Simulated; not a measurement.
Reaction (ligand exchange at a B–C bond): `C=CCB(F)F` + `CNC` → `CN(C)B(F)F` + `C=CC`

Computed with an electronic-structure code on PBE0-D4/def2-TZVP structures; ΔE is electronic, products minus reactants. CCSD(T)/CBS is the MP2 limit (def2-TZVPP, def2-QZVPP) plus CCSD(T) − MP2 in def2-TZVPP, frozen cores. DFT in def2-TZVPP. Each species was taken in one conformer, which may not be the lowest.

| species | ωB97X-V energy (Eh) |
| --- | --- |
| `C=CCB(F)F` | -342.00802 |
| `CNC` | -135.17352 |
| `CN(C)B(F)F` | -359.31319 |
| `C=CC` | -117.91232 |

Q: Work out ΔE.

A: ΔE = (-359.31319) + (-117.91232) − (-342.00802) − (-135.17352) = -0.04397 Eh = -115.4 kJ/mol. CCSD(T)/CBS gives -117.0 kJ/mol.

Largest T1 diagnostic among the species: 0.012.

From BLYP to BHLYP (50 % exact exchange), in def2-TZVPP and without D4, ΔE moves by −6.1 kJ/mol. Leaving LDA and LC-ωPBE aside and taking each functional with its dispersion term where it has one, the values, not all of them listed here, spread over 10.3 kJ/mol, from BHLYP-D4 to revPBE-D4. LDA lies −11.1 kJ/mol from PBE without D4.

Wall times of runs on species here (9 to 12 atoms): revPBE-D4/def2-TZVPP single point (4 runs), 0.8 to 2.3 s each; PBE0-D4/def2-TZVP vibrational analysis (4 runs), 38 s to 3.2 min each. They ran on 2 to 4 threads of AMD EPYC 9R45 or Arm Neoverse V1 (where recorded). Some hosts were shared, and the program was a development build.
